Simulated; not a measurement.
Reactions of CH$_{8}$OSiSn (`[CH3][SnH2][SiH2]O`).

Gas-phase electronic energies from the program, PBE0-D4/def2-TZVP geometries. CCSD(T)/CBS is the MP2 limit (def2-TZVPP, def2-QZVPP) plus CCSD(T) − MP2 in def2-TZVPP, frozen cores. This one scheme is used for every species. DFT in def2-TZVPP. B3LYP here is the variant with VWN-RPA as its local correlation; programs differ in this. Elements past krypton have def2 core potentials. For Ge, Sn outer-core shells are correlated without core-valence functions, which leaves a few kJ/mol of doubt a bond. Scalar relativity is left out up to krypton. Each species was taken in one conformer, which may not be the lowest.

```tsv
reaction	CCSD(T)/CBS(def2) (kcal/mol)
`[CH3][SnH2][SiH2]O` + `CO[SiH2]S` → `CO[SiH2]S[SiH2]O` + `[CH3][SnH3]`	?
`[CH3][SnH2][SiH2]O` + `NBF` → `[CH3][SnH2][B](N)F` + `O[SiH3]`	?
`[CH3][SnH2][SiH2]O` + `C=CF` → `C=[C](F)[SnH2][CH3]` + `O[SiH3]`	8.4
`[CH3][SnH2][SiH2]O` + CH₃SH → `O[SiH2]CS` + `[CH3][SnH3]`	2.7
`[CH3][SnH2][SiH2]O` + `S[SiH](Cl)Cl` → `O[SiH2]S[SiH](Cl)Cl` + `[CH3][SnH3]`	-15.1
`[CH3][SnH2][SiH2]O` + `[OH][GeH3]` → `O[SiH2][O][GeH3]` + `[CH3][SnH3]`	-26.7
`[CH3][SnH2][SiH2]O` + `C=S` → `O[SiH2]C=S` + `[CH3][SnH3]`	1.6
`[CH3][SnH2][SiH2]O` + `CCO` → `CC[O][SnH2][CH3]` + `O[SiH3]`	-2.1
```

Question: Fill in the missing values. (Best estimate.)

Answer: The calculation gave: `[CH3][SnH2][SiH2]O` + `CO[SiH2]S` → `CO[SiH2]S[SiH2]O` + `[CH3][SnH3]`: -17.2 kcal/mol; `[CH3][SnH2][SiH2]O` + `NBF` → `[CH3][SnH2][B](N)F` + `O[SiH3]`: +7.0 kcal/mol.

Largest T1 diagnostic: 0.016, for `C=S`.

Wall-clock times of runs on species here (4 to 15 atoms): PBE0-D4/def2-TZVPP single point (19 runs), 0.35 to 16 s each on 2 to 4 threads, plus one NVIDIA H100 GPU for 3 of the runs; PBE0-D4/def2-TZVP vibrational analysis (13 runs), 7.5 s to 2.3 min each on 2 to 4 threads, plus one NVIDIA H100 GPU for one of the runs. They ran on various AMD EPYC, Arm Neoverse and Intel Xeon processors (where recorded). Some hosts and some GPUs were shared, and the program was a development build.
